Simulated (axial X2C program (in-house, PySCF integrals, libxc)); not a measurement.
# AtF: a run with one poor setting

Computed with an in-house all-electron X2C program for linear molecules (integrals from PySCF). Two-component (2c) means X2C with spin–orbit coupling and atomic mean-field two-electron Coulomb and Gaunt terms. Basis: At dyall-v3z [12s14p10d5f], F dyall-v3z [6s5p2d1f] (cores contracted in-house); Gaussian nuclei, density fitting, unrestricted open shells. Masses: At 209.987 u, F 18.998 u.

One setting of this run was spoiled on purpose, so its numbers are not properties of AtF. Level: PBE, with spin–orbit coupling; state Ω = 0 (closed shell).

```csv
R (Å),E − E(lowest point) (eV),SCF iterations
1.790,not converged,14
1.872,not converged,14
1.934,not converged,14
1.995,not converged,14
2.057,not converged,14
2.129,not converged,14
2.201,not converged,14
2.294,not converged,14
2.407,not converged,14
2.571,not converged,14
```

Output at the reference distance (the second, level-shifted attempt; the first did not converge):

```
two-component X2C + atomic mean field  PBE
basis functions 177  fitting functions 1039  grid points 5078
iter        total energy     max residual
   1     -22984.784100257     8.71e+00
   2     -22984.965674102     7.96e-03
   3     -22984.966465641     3.92e-03
   4     -22984.966526323     9.82e-04
   5     -22984.966534085     4.21e-04
   6     -22984.966537280     1.06e-04
   7     -22984.966537647     6.42e-05
NOT converged
one-electron -31735.86940658  Coulomb 9008.94407959  exact exchange 0.00000000  xc functional -431.86512075  nuclear repulsion 196.80144208  atomic mean-field constant -22.97753198
```

Which setting was spoiled?
A. virtual space cut too low
B. density fitting set too sparse
C. an excited determinant was followed
D. too few iterations allowed
E. integration grid too coarse

D. Too few iterations allowed: 7 iterations an attempt, two attempts.

Cost: of two timed runs behind this (inputs of 2 atoms; 1 unconverged or failed), the shorter lasted 5.3 s of wall time and the longer 27 s, on one thread of Arm Neoverse N1. The hosts were shared with other jobs, which can slow a run.
